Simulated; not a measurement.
Reactions of CH8AlNOSi (`[NH2][Al]([OH])[CH2][SiH3]`).

Gas-phase electronic energies from the program, PBE0-D4/def2-TZVP geometries. CBS: MP2 limit from def2 TZ/QZ plus the TZ coupled-cluster correction, frozen cores. This one scheme is used for every species. DFT in def2-TZVPP. B3LYP here is the variant with VWN-RPA as its local correlation; programs differ in this. For Ga outer-core shells are correlated without core-valence functions, which leaves a few kJ/mol of doubt a bond. Scalar relativity is left out up to krypton. One conformer a species, not always the lowest.

```csv
reaction,PBE-D4 (kJ/mol),B3LYP-D4 (kJ/mol),CCSD(T)/CBS(def2) (kJ/mol)
`[NH2][Al]([OH])[CH2][SiH3]` + `C[SiH2]N` → `C[SiH2]N[SiH3]` + `[CH3][Al]([NH2])[OH]`,-39,-49,-47
`[NH2][Al]([OH])[CH2][SiH3]` + NH₃ → `NC[SiH3]` + `[NH2][AlH][OH]`,107,106,113
`[NH2][Al]([OH])[CH2][SiH3]` + `F[SiH2]N[SiH3]` → `F[SiH2]N([SiH3])[SiH3]` + `[CH3][Al]([NH2])[OH]`,-36,-44,-44
`[NH2][Al]([OH])[CH2][SiH3]` + `NC(O)(O)F` → `OC(O)(F)N[SiH3]` + `[CH3][Al]([NH2])[OH]`,-24,-34,-31
`[NH2][Al]([OH])[CH2][SiH3]` + `CCSS` → `CCSS[SiH3]` + `[CH3][Al]([NH2])[OH]`,-50,-50,-49
`[NH2][Al]([OH])[CH2][SiH3]` + `[CH3][AlH][OH]` → `[CH3][AlH][O]C[SiH3]` + `[NH2][AlH][OH]`,124,120,133
`[NH2][Al]([OH])[CH2][SiH3]` + `SC1CO1` → `[SiH3]SC1CO1` + `[CH3][Al]([NH2])[OH]`,-50,-50,-48
`[NH2][Al]([OH])[CH2][SiH3]` + `[OH][GaH][F]` → `[F][GaH][O][SiH3]` + `[CH3][Al]([NH2])[OH]`,-79,-97,-94
```

Largest T1 diagnostic: 0.015, for `[OH][GaH][F]`.

Wall times of runs on species here (4 to 14 atoms): PBE-D4/def2-TZVPP single point (19 runs), 1 to 12 s each on 2 to 4 threads; PBE0-D4/def2-TZVP vibrational analysis (16 runs), 7.5 s to 9.5 min each on 2 to 4 threads, plus one NVIDIA H100 GPU for 2 of the runs. They ran on various AMD EPYC, Arm Neoverse and Intel Xeon processors (where recorded). Some hosts and some GPUs were shared, and the program was a development build.
